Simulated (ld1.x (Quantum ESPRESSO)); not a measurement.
**curium: one change to an RRKJ potential, before and after**

| Item | Value |
| --- | --- |
| Element | Cm (Z = 96) |
| Generator | ld1.x (Quantum ESPRESSO) 7.5 |
| Type | norm-conserving RRKJ (Kleinman–Bylander form) |
| Functional | LDA (PZ) |
| Relativity | scalar-relativistic |
| Frozen core | [Xe] 4f14 5d10 6s2 |
| Valence charge | 16 |
| Reference configuration | 5f7 6p6 6d1 7s0 7p0 (charge +2) |
| Partial waves | 6p (bound): rc 2.40 bohr; 6d (bound): rc 2.70 bohr; 5f (bound): rc 1.25 bohr; 7s (bound, empty): rc 2.25 bohr |
| Local potential | the s channel |
| Core correction | a·sin(br)/r model core inside 0.75 bohr |
| rho0 | 0.005 |

All-electron outer shells of the reference configuration (LDA (PZ), scalar-relativistic, ld1.x):

```
shell  level (eV)  outermost node (bohr)  outermost maximum (bohr)
   5d     -135.03                   0.40                      0.73
   6s      -70.31                   0.71                      1.23
   6p      -40.05                   0.82                      1.49
   5f      -20.89                   0.40                      0.91
   7s      -16.16                   1.59                      2.96
   6d      -14.80                   0.98                      2.14
   7p      -10.56                   1.99                      3.85
```

Change: all radii but the core radius scaled by about 0.85 (s 1.92, p 2.04, d 2.30, f 1.06 bohr).

Cutoffs: the cutoffs (Ry, on a coarse ladder) from which the occupation-weighted sum of valence levels, in a spherical-Bessel basis at the reference potential, stays within 10 and 1 mRy of its value at 400 Ry; they do not see the model core or the augmentation charge, which bear on the density cutoff. Errors are all-electron minus pseudo energies relative to the spin-unpolarised reference configuration.

How do hardness, ghosts and transferability respond?

The potential gets harder (120 Ry and 140 Ry → 140 Ry and 230 Ry); both files keep a bound ghost (s); of the 9 tests that both files solve, the error grows in 4 and shrinks in 3 by more than 15 % and 0.3 meV (median size 119.9 → 208.2 meV). A smaller radius makes the pseudo-wave follow the all-electron one further in, where it bends more sharply, so more plane waves are needed.

```csv
quantity,base,changed
"cutoff, loose",120 Ry,140 Ry
"cutoff, tight",140 Ry,230 Ry
loose cutoff by channel (10 mRy a level),"p 10 Ry, d 10 Ry, f 110 Ry","p 30 Ry, d 18 Ry, f 120 Ry"
bound ghosts,s (extra level of the local part),s (extra level of the local part)
"error for 5f7 6p6 6d1 7s2 7p0, meV [ΔE -20.53 eV]",+57,+208
"error for 5f7 6p6 6d1 7s1 7p0, meV [ΔE -13.15 eV]",+17,+77
"error for 5f7 6p6 6d0 7s0 7p0, meV [ΔE 18.99 eV]",-25,-23
"error for 5f7 6p6 6d1 7s1.5 7p0, meV [ΔE -17.53 eV]",+35,+142
"error for 5f7 6p6 6d1 7s1 7p1, meV [ΔE -16.87 eV]",-120,-36
"error for 5f7 6p5 6d1 7s2 7p0, meV [ΔE 10.26 eV]",-131,-276
"error for 5f8 6p6 6d0 7s1 7p0, meV [ΔE -17.21 eV]",-325,-266
"error for 5f7 6p6 6d1 7s0 7p0 (spin-polarised), meV [ΔE -7.01 eV]",+335,+222
"error for 5f7 6p6 6d1 7s2 7p0 (spin-polarised), meV [ΔE -27.28 eV]",+407,+462
```

Changed file: These tests converged, but a pseudo level misses the all-electron one widely, so the file describes the atom poorly there or has found another state: 5f7 6p6 6d0 7s0 7p0: empty 7s by 2.6 eV (a node warning on the way). A true bound ghost makes a file unfit for plane-wave use even where its test errors are small: the radial tests pick states by their node count and pass the ghost by.

Timing: of two timed runs behind this, the shorter took 4 s of wall time and the longer 5.9 s, on one thread (processor not recorded).
